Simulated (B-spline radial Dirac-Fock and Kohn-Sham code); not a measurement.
## Internal conversion coefficients of Ac at 53.1 keV

Z = 89 (actinium), transition energy 53.1 keV. Calculated with a radial B-spline solver, using a Dirac-Hartree-Slater potential of the neutral atom with a Latter tail (no hole, which puts coefficients of high multipoles low close above an edge), finite nucleus with surface currents. The K shell is not open to conversion at this energy. Subshells that would emit electrons below 1 keV are left out.

```tsv
subshell	electron energy (keV)	E1	M1	M3	M4	M5
L1	33.26	0.166	15.0	6030	66100	679000
L2	34.02	0.146	1.73	519	6620	79500
L3	37.23	0.157	0.105	22700	774000	1.70e+07
M1	48.10	0.0395	3.56	2220	35400	545000
M2	48.44	0.0307	0.456	213	3690	60800
M3	49.19	0.0351	0.0277	7310	313000	9.17e+06
M4	49.73	0.00478	0.00266	105	5480	200000
M5	49.88	0.00555	0.00146	136	42700	3.27e+06
N1	51.83	0.0107	0.961	659	11400	191000
N2	52.02	0.00787	0.122	63.3	1170	20700
N3	52.21	0.00896	0.00732	2030	91300	2.85e+06
N4	52.43	0.00131	0.000768	32.6	1770	67600
N5	52.46	0.00152	0.000413	41.3	13300	1.06e+06
N6	52.78	3.22e-05	8.79e-06	0.115	30.1	2970
N7	52.78	3.86e-05	7.40e-06	0.00553	17.4	9820
total		0.623	22.3	42800	1.40e+06	3.63e+07
```

Question: For a pure E1 transition, what fraction of decays emits a photon?

Answer: 1/(1 + α) = 0.616 with the total α = 0.623; the total includes the outer subshells that are not listed.
